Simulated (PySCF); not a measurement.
# $^{19}$F chemical shifts

No relativistic terms, one computed conformer, in vacuum, one averaged value for each set of equivalent atoms. Geometry: GFN2-xTB; NMR shieldings at PBE0/pcSseg-1/GIAO; PySCF.

Shieldings were converted by a linear fit to measured shifts: $^{19}$F: δ = 146.13 − 0.903σ +14.6 on sp3 carbon (rms 6.0 ppm, 223 shifts, 7.0 ppm with the 5 outliers that the fit left out vs CFCl3, solution or neat liquid). Occasional misses reach two or three times the rms, and more in compound classes unlike the fitted ones.

Give the $^{19}$F shifts of `FC(F)(F)c1coc([SiH3])c1`, `C=C/C=N\N(C=C)CC(F)(F)F`, `C=C/C(CC)=N/N=C\C(F)(F)F`, `NCC(F)(F)[Si@H]1C[SiH2][SiH2]1`.

Answers


```
                                                          compound                   environment  δ (ppm)
                                           FC(F)(F)c1coc([SiH3])c1  fluorine of a CF3 group (×3)    -57.0
                                           C=C/C=N\N(C=C)CC(F)(F)F  fluorine of a CF3 group (×3)    -71.4
                                          C=C/C(CC)=N/N=C\C(F)(F)F  fluorine of a CF3 group (×3)    -66.5
[NH2:1][CH2:2][C:3]([F:4])([F:5])[Si@H:6]1[CH2:7][SiH2:8][SiH2:9]1   F5: fluorine of a CF2 group   -101.2
[NH2:1][CH2:2][C:3]([F:4])([F:5])[Si@H:6]1[CH2:7][SiH2:8][SiH2:9]1   F4: fluorine of a CF2 group   -114.5
```

Cost: 4 timed runs behind this (PBE0/pcSseg-1 NMR shielding; inputs of 15 to 21 atoms) took 55 s to 2.6 min of wall time each, on one thread of Arm Neoverse N1 or Arm Neoverse V2 (where recorded). Some hosts were shared with other jobs, which can slow a run.
